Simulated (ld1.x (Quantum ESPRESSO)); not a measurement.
# Building the TM potential for terbium (Tb) (PBE, non-relativistic).

The input file (ld1.x (Quantum ESPRESSO) 7.5):

```
&input
   title='Tb', zed=65., rel=0, dft='PBE', iswitch=3,
   config='[Xe] 4f9 5d0 6s0 6p0',
   nld=4, rlderiv=3.00, eminld=-6.0, emaxld=5.0, deld=0.02
 /
 &inputp
   pseudotype=2, tm=.true., lloc=1,
   nlcc=.false.,
   file_pseudopw='Tb.UPF', file_wfcaegen='ae.wfc', file_wfcncgen='nc.wfc', file_beta='beta', file_chi='chi'
 /
4
5S  1  0   2.00   0.00  1.75  1.75  0.0
5D  3  2   0.00   0.00  2.75  2.75  0.0
4F  4  3   9.00   0.00  0.95  0.95  0.0
5P  2  1   6.00   0.00  2.50  2.50  0.0
 &test
   configts(1)='4f9 5s2 5p6 5d0 6s0 6p0'
 /
```

Command:

```bash
ld1.x < Tb.in > Tb.out
```

Output (shortened: banner, matrices, multipoles, cross overlaps and the repeated all-electron block are left out):

```
Program LD1 v.7.5
     --------------------------- All-electron run ----------------------------

     Tb

     atomic number is 65.00
     dft =PBE   lsd =0 sic =0 latt =0  beta=0.20 tr2=1.0E-14
     Exchange-correlation= PBE
                           (   1   4   3   4   0   0   0)
     mesh =1263 r(mesh) =  99.54529 a.u. xmin = -7.00 dx = 0.01250
     1 Ry =  13.60569312 eV

     n l     nl                  e(Ry)          e(Ha)          e(eV)
     1 0     1S 1( 2.00)     -3574.7213     -1787.3606    -48636.5606
     2 0     2S 1( 2.00)      -571.6159      -285.8080     -7777.2307
     2 1     2P 1( 6.00)      -544.3282      -272.1641     -7405.9618
     3 0     3S 1( 2.00)      -126.7866       -63.3933     -1725.0196
     3 1     3P 1( 6.00)      -114.5901       -57.2951     -1559.0777
     4 0     4S 1( 2.00)       -25.2918       -12.6459      -344.1124
     4 1     4P 1( 6.00)       -20.4931       -10.2465      -278.8225
     3 2     3D 1(10.00)       -91.8698       -45.9349     -1249.9524
     5 0     5S 1( 2.00)        -4.0001        -2.0001       -54.4243
     5 1     5P 1( 6.00)        -2.7398        -1.3699       -37.2765
     4 2     4D 1(10.00)       -11.9244        -5.9622      -162.2398
     4 3     4F 1( 9.00)        -1.4752        -0.7376       -20.0717
     5 2     5D 1( 0.00)        -1.0272        -0.5136       -13.9757
     6 0     6S 1( 0.00)        -0.9790        -0.4895       -13.3199
     6 1     6P 1( 0.00)        -0.7191        -0.3595        -9.7836

     final scf error:  8.7E-15 reached in  26 iterations

     Etot =  -22457.992550 Ry,  -11228.996275 Ha, -305556.554793 eV

     Ekin =   22451.359609 Ry,   11225.679804 Ha,  305466.309028 eV
     Encl =  -53278.960889 Ry,  -26639.480444 Ha, -724897.191768 eV
     Eh   =    8860.523618 Ry,    4430.261809 Ha,  120553.565253 eV
     Exc  =    -490.914887 Ry,    -245.457444 Ha,   -6679.237306 eV

     normalization and overlap integrals

     s(1S/1S) =  1.000000  <r> =   0.0233  <r2> =    0.0007  r(max) =   0.0154
     s(2S/2S) =  1.000000  <r> =   0.0993  <r2> =    0.0116  r(max) =   0.0842
     s(2P/2P) =  1.000000  <r> =   0.0842  <r2> =    0.0086  r(max) =   0.0656
     s(3S/3S) =  1.000000  <r> =   0.2557  <r2> =    0.0745  r(max) =   0.2347
     s(3P/3P) =  1.000000  <r> =   0.2455  <r2> =    0.0697  r(max) =   0.2233
     s(4S/4S) =  1.000000  <r> =   0.5772  <r2> =    0.3757  r(max) =   0.5356
     s(4P/4P) =  1.000000  <r> =   0.5905  <r2> =    0.3964  r(max) =   0.5423
     s(3D/3D) =  1.000000  <r> =   0.2176  <r2> =    0.0555  r(max) =   0.1783
     s(5S/5S) =  1.000000  <r> =   1.4227  <r2> =    2.2768  r(max) =   1.2689
     s(5P/5P) =  1.000000  <r> =   1.6061  <r2> =    2.9274  r(max) =   1.3849
     s(4D/4D) =  1.000000  <r> =   0.6249  <r2> =    0.4530  r(max) =   0.5491
     s(4F/4F) =  1.000000  <r> =   0.8478  <r2> =    0.9552  r(max) =   0.5423
     s(5D/5D) =  1.000000  <r> =   2.4348  <r2> =    6.9343  r(max) =   1.9167
     s(6S/6S) =  1.000000  <r> =   3.6086  <r2> =   14.5262  r(max) =   3.2809
     s(6P/6P) =  1.000000  <r> =   4.2652  <r2> =   20.3737  r(max) =   3.8598

     ------------------------ End of All-electron run ------------------------

     --------------------- Generating NC pseudopotential ---------------------

      Generating local pot.: lloc=1, matching radius rcloc =   2.5000

      Wfc   5S  rcut= 1.734  Using Troullier-Martins method

      Wfc   5D  rcut= 2.720  Using Troullier-Martins method

      Wfc   4F  rcut= 0.952  Using Troullier-Martins method

     ------------------- End of pseudopotential generation -------------------

     Computing logarithmic derivative in   2.98734

       Warning: n=4, l=3 expected 0 nodes, found 1
       Setting wfc to zero for this iteration
       (This warning will only be printed once per wavefunction)

     Computing logarithmic derivative in   2.98734
     Computing the partial wave expansion
     R is outside the sphere for l=    0 j= 0.00
       no projector for channel:   1
     R is outside the sphere for l=    2 j= 0.00
     R is outside the sphere for l=    3 j= 0.00

     ---------------------- Testing the pseudopotential ----------------------

     Tb

     atomic number is 65.00   valence charge is 19.00
     dft =PBE   lsd =0 sic =0 latt =0  beta=0.20 tr2=1.0E-14
     mesh =1263 r(mesh) =  99.54529 xmin = -7.00 dx = 0.01250

     n l     nl             e AE (Ry)        e PS (Ry)    De AE-PS (Ry)
     4 3     4F   1( 9.00)       -1.47524       -1.47524       -0.00000
     1 0     5S   1( 2.00)       -4.00011       -4.00011       -0.00000
     2 1     5P   1( 6.00)       -2.73977       -2.73977       -0.00000
     3 2     5D   1( 0.00)       -1.02719       -1.02719       -0.00000
     2 0     6S   1( 0.00)       -0.97899       -0.99483        0.01584  !
     3 1     6P   1( 0.00)       -0.71908       -0.21573       -0.50336  !

     eps = 7.0E-15  iter = 14

     Etot =  -22457.992550 Ry,  -11228.996275 Ha, -305556.554793 eV
     Etotps =  -254.930590 Ry,    -127.465295 Ha,   -3468.507377 eV

     Ekin =     342.362144 Ry,     171.181072 Ha,    4658.074265 eV
     Encl =    -516.629844 Ry,    -258.314922 Ha,   -7029.107111 eV
     Ehrt =     225.136848 Ry,     112.568424 Ha,    3063.142867 eV
     Ecxc =     -26.209877 Ry,     -13.104939 Ha,    -356.603546 eV
     Epseu=    -279.589861 Ry,    -139.794931 Ha,   -3804.013851 eV

     ---------------------- End of pseudopotential test ----------------------
```

Generation and configuration tests took about 4.2 s on one core of a shared server CPU.
